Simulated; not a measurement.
Ionisation ladder of radon, from Rn66+ to Rn85+ (ions without a valid solution omitted). Each ion is in the ground configuration listed by NIST, and IE = E(next ion) - E(this ion), with E = 0 for the bare nucleus. All-electron calculation, scalar-relativistic Kohn-Sham, SCAN, spin-polarised, spherical densities, finite nucleus; open shells are filled with parallel spins first (spin-orbit coupling, left out, can overturn this in heavy ions); meta-GGA in the generalised Kohn-Sham scheme; Fermi nuclear charge, rms radius 5.6915 fm. Program: a radial shooting solver on a logarithmic mesh with Libxc functionals.

species  configuration  E (hartree)  IE, Delta-SCF (eV)  <r> HOMO (bohr)  IE, NIST (eV)    kind  error (eV)
Rn66+         [Ar] 3d2  -18759.5846              7546.0            0.138           7630  theory       -84.0
Rn67+         [Ar] 3d1  -18482.2737              7707.4            0.138           7800  theory       -92.6
Rn68+             [Ar]  -18199.0327              8475.7            0.154           8260  theory      +215.7
Rn69+     [Ne] 3s2 3p5  -17887.5566              8616.8            0.153           8410  theory      +206.8
Rn70+     [Ne] 3s2 3p4  -17570.8939              8754.7            0.153           8570  theory      +184.7
Rn71+     [Ne] 3s2 3p3  -17249.1629              8952.5            0.152           8710  theory      +242.5
Rn76+             [Ne]  -15494.5061               22577           0.0569          21770  theory      +806.7
Rn77+     [He] 2s2 2p5  -14664.8260               22962           0.0566          22160  theory      +801.7
Rn78+     [He] 2s2 2p4  -13820.9979               23334           0.0564          22600  theory      +733.8
Rn81+     [He] 2s2 2p1  -11193.4766               24662           0.0554          26830  theory     -2168.1
Rn82+         [He] 2s2  -10287.1702               27557           0.0610          27490  theory       +67.5
Rn85+              1s1   -4155.3390              113073           0.0149         112842  theory      +230.3

Reference values: NIST Atomic Spectra Database (exp. = measured, semi-emp. = semi-empirical, theory = theoretical value adopted there). Errors are taken from the NIST values before rounding. The ionisation energy per charge of the ion left behind rises most, in proportion, at Rn85+ (1s1), from 332.02 to 1314.8 eV. Open shells are spherical and high-spin; term and fine-structure splittings are not resolved. Spin-orbit splitting is averaged out at the scalar-relativistic level.

Run times: 16 timed runs behind this took 0.07 to 0.13 s of wall time each (median 0.11 s), on one thread (processor not recorded).
